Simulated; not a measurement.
Geometry optimisation, RHF/def2-SVP.

input.yaml

```yaml
crystal:
  periodic: [false, false, false]
  atoms:
    - { symbol: W, position_ang: [0.0, 0.0, 0.0] }
    - { symbol: H, position_ang: [0.0, 0.0, 2.07] }
    - { symbol: H, position_ang: [1.72, 0.0, 0.0] }
    - { symbol: H, position_ang: [0.0, 1.72, 0.0] }
    - { symbol: H, position_ang: [-1.72, 0.0, 0.0] }
    - { symbol: O, position_ang: [0.0, -1.94, 0.0] }
    - { symbol: H, position_ang: [0.3816, -2.2771, 0.8723] }
    - { symbol: H, position_ang: [0.0, 0.0, -1.72] }
    - { symbol: F, position_ang: [1.4129, 1.4719, 0.6779] }
    - { symbol: H, position_ang: [0.7451, 0.7762, 1.879] }
basis:
  gaussian: { orbitals: def2-SVP }
hamiltonian:
  xc: hf
relax:
  f_tol: 0.15
  max_steps: 25
  restrain:
    - { distance: [0, 8], at: 3.05, k: 30.0 }
    - { distance: [9, 1], at: 1.86, k: 30.0 }
    - { distance: [0, 1], at: 1.72, k: 30.0 }
    - { distance: [9, 8], at: 0.92, k: 30.0 }
output:
  orbitals: {}
```

Launched with:

```bash
$ dft run input.yaml --threads 1 --pin off --max-ram 2048MiB --backend cpu --events-out ev --progress --plain --runs-dir out
```

Question: Where does it end, and by what steps?

Answer: The run ended unconverged. The restraints hold the end off the free minimum. After 24 steps the energy has fallen by 8.621 eV (the restraints' own energy left out); F9 moved furthest, 2.14 Å. Parted: W1–F9 (2.15 → 3.06 Å), W1–H10 (2.17 → 2.86 Å). Joined: F9–H10 (1.54 → 0.91 Å).

| step | energy less start (eV) | largest force component (eV/Å) | accepted |
| --- | --- | --- | --- |
| 0 | 0.0000 | 5.045 | yes |
| 1 | -0.0176 | 5.020 | yes |
| 2 | -1.5725 | 5.616 | yes |
| 3 | -3.0741 | 2.537 | yes |
| 4 | -5.0086 | 2.024 | yes |
| 5 | -6.0425 | 1.771 | yes |
| 6 | -6.4223 | 3.123 | yes |
| 7 | -6.8206 | 1.417 | yes |
| 8 | -7.1179 | 1.091 | yes |
| 9 | -7.3577 | 1.976 | yes |
| 10 | -7.5684 | 2.498 | yes |
| 11 | -7.8038 | 1.637 | yes |
| 12 | -7.9662 | 1.157 | yes |
| 13 | -8.0958 | 0.634 | yes |
| 14 | -8.0897 | 0.717 | no |
| 15 | -8.1340 | 0.466 | yes |
| 16 | -8.1504 | 0.425 | yes |
| 17 | -8.1605 | 0.640 | yes |
| 18 | -8.1659 | 0.400 | yes |
| 19 | -8.2142 | 0.753 | yes |
| 20 | -8.2969 | 1.211 | yes |
| 21 | -8.4353 | 1.180 | yes |
| 22 | -8.5885 | 0.357 | yes |
| 23 | -8.6158 | 0.352 | yes |
| 24 | -8.6208 | 0.332 | yes |

```xyz
10
Properties=species:S:1:pos:R:3
W -0.057 -0.080 -0.169
H -0.464 1.036 1.068
H 0.645 0.346 -1.635
H 0.940 1.274 -0.141
H -1.701 0.059 0.108
O 0.562 -1.725 0.358
H 1.201 -2.079 0.964
H -1.033 -0.332 -1.499
F 1.497 0.269 2.441
H 0.948 0.983 2.283
```

Run time: 53 s on 1 thread of Arm Neoverse V1, with other jobs on the host, peak memory 0.19 GiB.
